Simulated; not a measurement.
Starting geometry of a relaxation: W(O)2(OH)2 (intended: bonds 2 H–O, 4 O–W), bond W1-O2 stretched by 1.4 A.

```xyz
7

W      0.3038    -0.0890     0.1750
O      2.3391     1.3654    -1.6477
O      1.1015    -0.8908     1.4377
O     -0.6499    -1.3324    -0.8361
H     -0.8994    -2.0729    -1.4060
O     -0.8929     1.1463     0.8928
H     -1.3022     1.8732     1.3845
```
Charge 0, spin multiplicity 3.

### Question
Does this structure survive relaxation with PBE0/def2-TZVP with def2 ECPs, unrestricted, and what comes out?

### Answer
After 27 energy evaluations the energy has fallen by 87.2 kcal/mol and the intended bonds are there. Against the start: Newly counted as bonds: W1–O2 (3.10 → 1.92 Å). The end point (C1): minimum.

Final geometry:
Bond lengths (Å): W1–O2 1.925, W1–O3 1.694, W1–O4 1.909, W1–O6 1.877, O4–H5 0.969, O6–H7 0.959; angles (°): O2–W1–O3 110.9, O2–W1–O4 73.9, O2–W1–O6 116.6, O3–W1–O4 113.9, O3–W1–O6 116.8, O4–W1–O6 117.5, W1–O4–H5 120.9, W1–O6–H7 130.1.

At the end point <S²> = 2.01. Spin–orbit coupling is left out, which matters for heavy atoms. The multiplicity was held at 3; other spin states were not compared, and one may lie lower. Bonds are judged by distance (1.2 times the sum of covalent radii, 1.32 for bridging hydrogen, 1.5 where pieces are held stiffly; atoms across a flat four-ring of two O, N, S or halogen bridges, and doubly bridged s-block atoms, are not joined).
